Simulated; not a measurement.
Two isomers of C2H6OSi: A = `[SiH3]C1CO1`, B = `C[SiH]1CO1`.

Program: an electronic-structure code. Geometries: PBE0-D4/def2-TZVP. ΔE: electronic, gas phase. CCSD(T)/CBS adds triple-zeta CCSD(T) − MP2 to the extrapolated MP2 energy (def2 sets, frozen cores). Functionals use def2-TZVPP. B3LYP here is the variant with VWN-RPA as its local correlation; programs differ in this.

Question: Which isomer does CCSD(T)/CBS put lower? Give the gap. (Estimate.)

Answer: the program gave: B, by 35.1 kcal/mol.

Question: Give E(B) − E(A) in kcal/mol with B2PLYP, CCSD(T)/def2-TZVPP, PBE0-D4, r2SCAN-D4, B3LYP-D4, BLYP-D4, MP2/def2-TZVPP. (An estimate is asked.)

Answer: Computed: B2PLYP -34.9, CCSD(T)/def2-TZVPP -33.8, PBE0-D4 -33.5, r2SCAN-D4 -35.6, B3LYP-D4 -34.2, BLYP-D4 -33.9, MP2/def2-TZVPP -35.3. None reverses the order clearly.

Question: Does the order hold for the free energy at 298.15 K (harmonic terms from PBE0-D4)? (Best estimate.)

Answer: The calculation gave: Yes: G(B) − G(A) = -33.0 kcal/mol.

Largest T1 diagnostic: 0.013.

At CCSD(T), def2-SVP lies +9.7 kcal/mol from the extrapolated value and def2-TZVPP +1.3 kcal/mol. In def2-TZVPP, CCSD(T) changes the Hartree–Fock value by −2.5 kcal/mol (the triples alone add −0.1 kcal/mol) and MP2 changes it by −4.0 kcal/mol.

Wall-clock times of runs on species here (10 atoms): BLYP-D4/def2-TZVPP single point (2 runs), 2.4 to 2.5 s each; PBE0-D4/def2-TZVP vibrational analysis (2 runs), 2.2 to 2.3 min each. They ran on 2 to 4 threads of Arm Neoverse V2 (where recorded). Some hosts were shared with other jobs. The program was a development build.
